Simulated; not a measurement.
Reactions of CH8AlB2N (`B[CH]([AlH2])BN`).

Program: an electronic-structure code. Geometries: PBE0-D4/def2-TZVP. ΔE: electronic, gas phase. CBS: MP2 limit from def2 TZ/QZ plus the TZ coupled-cluster correction, frozen cores. This one scheme is used for every species. Double bonds are as drawn, so ΔE can hold a change between cis and trans. DFT in def2-TZVPP. B3LYP here is the variant with VWN-RPA as its local correlation; programs differ in this. For Br, Se outer-core shells are correlated without core-valence functions, which leaves a few kJ/mol of doubt a bond. Scalar relativity is left out up to krypton. Each species was taken in one conformer, which may not be the lowest. Close contacts that the SMILES don't draw, and that count in the energies: H···Al 2.01 Å in `B[CH](B)[AlH2]`; Al···F 1.99 Å in `[F][Al]([F])[S][AlH2]`.

```
                                                                 reaction  PBE0-D4 (kJ/mol)  B3LYP-D4 (kJ/mol)  CCSD(T)/CBS(def2) (kJ/mol)
                    `B[CH]([AlH2])BN` + `BBr` → `NBBr` + `B[CH](B)[AlH2]`               -21                -18                         -20
                      `B[CH]([AlH2])BN` + `BO` → `NBO` + `B[CH](B)[AlH2]`                 3                  6                           2
          `B[CH]([AlH2])BN` + `[SiH3][SeH]` → `[AlH2][Se][SiH3]` + `BCBN`               -70                -79                         -79
           `B[CH]([AlH2])BN` + `C[SiH2]F` → `F[SiH2][CH2][AlH2]` + `BCBN`                52                 40                          43
              `B[CH]([AlH2])BN` + `C/C=C/N` → `C/C=C\[NH][AlH2]` + `BCBN`               -36                -57                         -50
           `B[CH]([AlH2])BN` + `O[SiH2]F` → `NBO[SiH2]F` + `B[CH2][AlH2]`               -72                -92                         -82
                         `B[CH]([AlH2])BN` + H₂S → `NBS` + `B[CH2][AlH2]`               -26                -36                         -30
`B[CH]([AlH2])BN` + `[F][Al]([F])[SH]` → `[F][Al]([F])[S][AlH2]` + `BCBN`               -85                -88                         -93
                     `B[CH]([AlH2])BN` + `CBN` → `CBNBN` + `B[CH2][AlH2]`               -30                -46                         -41
                     `B[CH]([AlH2])BN` + `CCN` → `CCNBN` + `B[CH2][AlH2]`               -53                -69                         -60
```

Largest T1 diagnostic: 0.014, for `BO`.

Wall-clock times of runs on species here (3 to 14 atoms): PBE0-D4/def2-TZVPP single point (24 runs), 0.25 to 5.5 s each on 2 to 4 threads; B3LYP-D4/def2-TZVPP single point (24 runs), 0.25 to 8.5 s each on 2 to 4 threads; PBE0-D4/def2-TZVP relaxation (24 runs), 0.6 to 85 s each on 2 to 4 threads; CCSD(T)/def2-TZVPP single point (24 runs), 0.3 s to 7.7 min each on 2 to 4 threads, plus one NVIDIA H100 GPU for one of the runs; PBE0-D4/def2-TZVP vibrational analysis (20 runs), 2.9 s to 3 min each on 2 to 4 threads. They ran on various AMD EPYC and Arm Neoverse processors (where recorded). Some hosts and some GPUs were shared, and the program was a development build.
